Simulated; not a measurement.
The numbers below are computed, except where a source is named.
Minus the highest occupied eigenvalue as an estimate of the ionisation energy, Tl20+ to Tl39+. The LB94 potential has the -1/r tail that LDA and GGA lack but no energy functional. Code: a radial shooting solver on a logarithmic mesh with Libxc functionals. Model: scalar-relativistic Kohn-Sham, LB94 model potential, spin-polarised, spherical densities, finite nucleus; open shells are filled with parallel spins first (spin-orbit coupling, left out, can overturn this in heavy ions); Fermi nuclear charge, rms radius 5.4759 fm.

| species | configuration | HOMO | -e(HOMO) (eV) | <r> (bohr) | IE, NIST (eV) | kind |
|---|---|---|---|---|---|---|
| Tl20+ | [Kr] 4d10 4f13 5s2 | 5s down | 573.42 | 0.783 | 570 | theory |
| Tl21+ | [Kr] 4d10 4f13 5s1 | 5s up | 604.34 | 0.776 | 600 | theory |
| Tl22+ | [Kr] 4d10 4f13 | 4f down | 669.70 | 0.436 | 640 | theory |
| Tl23+ | [Kr] 4d10 4f12 | 4f down | 717.37 | 0.429 | 700 | theory |
| Tl24+ | [Kr] 4d10 4f11 | 4f down | 766.20 | 0.423 | 760 | theory |
| Tl25+ | [Kr] 4d10 4f10 | 4f down | 816.15 | 0.416 | 820 | theory |
| Tl26+ | [Kr] 4d10 4f9 | 4f down | 867.21 | 0.411 | 880 | theory |
| Tl27+ | [Kr] 4d10 4f8 | 4f down | 919.35 | 0.405 | 930 | theory |
| Tl28+ | [Kr] 4d10 4f7 | 4f up | 981.88 | 0.398 | 990 | theory |
| Tl29+ | [Kr] 4d10 4f6 | 4f up | 1036.7 | 0.393 | 1060 | theory |
| Tl30+ | [Kr] 4d10 4f5 | 4f up | 1092.6 | 0.388 | 1110 | theory |
| Tl31+ | [Kr] 4d10 4f4 | 4f up | 1149.5 | 0.383 | 1170 | theory |
| Tl32+ | [Kr] 4d10 4f3 | 4f up | 1207.5 | 0.378 | 1230 | theory |
| Tl33+ | [Kr] 4d10 4f2 | 4f up | 1266.5 | 0.374 | 1290 | theory |
| Tl34+ | [Kr] 4d10 4f1 | 4f up | 1326.4 | 0.369 | 1350 | theory |
| Tl35+ | [Kr] 4d10 | 4d | 1634.7 | 0.389 | 1625 | theory |
| Tl36+ | [Kr] 4d9 | 4d down | 1692.7 | 0.386 | 1681 | theory |
| Tl37+ | [Kr] 4d8 | 4d down | 1751.3 | 0.383 | 1740 | theory |
| Tl38+ | [Kr] 4d7 | 4d down | 1810.5 | 0.380 | 1802 | theory |
| Tl39+ | [Kr] 4d6 | 4d down | 1870.3 | 0.377 | 1862 | theory |

Reference values: NIST Atomic Spectra Database (exp. = measured, semi-emp. = semi-empirical, theory = theoretical value adopted there). Open shells are spherical and high-spin; term and fine-structure splittings are not resolved. Spin-orbit splitting is averaged out at the scalar-relativistic level.

Time and hardware: 20 timed runs behind this took 0.23 to 0.3 s of wall time each (median 0.28 s), on one thread (processor not recorded).
